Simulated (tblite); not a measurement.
C₇H₁₀NOP.
Structure used (GFN2-xTB), in Å, numbered top down from 1:
```xyz
20
C7H10NOP angstrom
C      3.5236   -0.4596    0.5774
C      3.0947    0.5281   -0.2099
C      1.7217    0.8381   -0.4739
O      0.7513    0.0667    0.0930
C     -0.4741    0.4855   -0.2460
N     -1.5288   -0.1705    0.3319
C     -1.3068   -1.4954    0.8657
C     -2.8525    0.0900   -0.1808
C     -0.5034    1.5705   -1.0840
P      1.1223    2.1179   -1.4613
H      4.5721   -0.6391    0.7349
H      2.8341   -1.1124    1.0847
H      3.7960    1.1795   -0.7139
H     -0.3343   -1.5286    1.3505
H     -2.0774   -1.7090    1.6062
H     -1.3416   -2.2656    0.0853
H     -2.9954   -0.3067   -1.1935
H     -3.0348    1.1632   -0.1942
H     -3.5779   -0.3755    0.4843
H     -1.3941    2.0338   -1.4596
```

Computed values, GFN2-xTB/tblite, gas phase, harmonic and unscaled. Against measured fundamentals such values can be off by several per cent, at times by over 20. One conformer, not necessarily the lowest.

Harmonic wavenumbers (cm⁻¹): 47.8, 107.8, 116.6, 119.7, 149.3, 151.6, 216.4, 243.4, 277.4, 360.8, 409.9, 431.3, 450.7, 542.5, 567.4, 596.3, 650.8, 718.0, 785.3, 850.5, 890.4, 902.1, 991.3, 999.4, 1035.1, 1049.7, 1087.2, 1112.3, 1126.8, 1172.2, 1229.0, 1254.2, 1271.8, 1308.4, 1360.4, 1406.4, 1411.2, 1418.6, 1473.6, 1474.0, 1482.5, 1487.8, 1556.9, 1632.7, 2905.1, 2909.0, 3005.7, 3020.9, 3023.3, 3048.5, 3065.5, 3111.5, 3140.8, 3156.8.

A = 1889, B = 859.2, C = 596.4 MHz; mass 155.050 u (most abundant isotopes); point group C1, symmetry number 1.

Question: What is the zero-point energy?

Answer: Half the sum of the wavenumbers: 34157 cm⁻¹ = 408.61 kJ/mol.

Question: Entropy at 350 K, 1 bar (ideal gas, RRHO, classical rotation)?

Answer: Translation 175.09, rotation 128.30, vibration 160.60: S = 464.0 J/(mol K).

Question: And Cp and H(350 K) − H(0)?

Answer: Cp = 198.07 J/(mol K), of which vibrations give 164.81 (their classical limit is 54 R = 449.0); H(350 K) − H(0) = 41.36 kJ/mol without the zero-point energy, 29.72 from vibrations.

Question: Blend soft modes into free rotors: weight 1/[1 + (100 cm⁻¹/ν̃)⁴] for the oscillator and the rest for a rotor with moment μB/(μ + B), μ = h/(8π²ν), B = 10⁻⁴⁴ kg m². What vibrational entropy results?

Answer: 151.38 J/(mol K) in place of 160.60, which changes −T·S at 350 K by +3.23 kJ/mol.

Question: What must be added to the electronic energy to get the Gibbs energy at 350 K and 1 bar?

Answer: ZPE + [H(350 K) − H(0)] − T·S = 408.61 + 41.36 − 162.40 = 287.57 kJ/mol.

Hindered rotation and anharmonicity are outside this model. Other conformers, if any are populated, would add a mixing term that is left out. The structure is chiral; the term R ln 2 for an equal mix with its mirror image is left out.

Run on Arm Neoverse V1, one thread, no GPU (shared host). This covers the Hessian and the dipole derivatives.
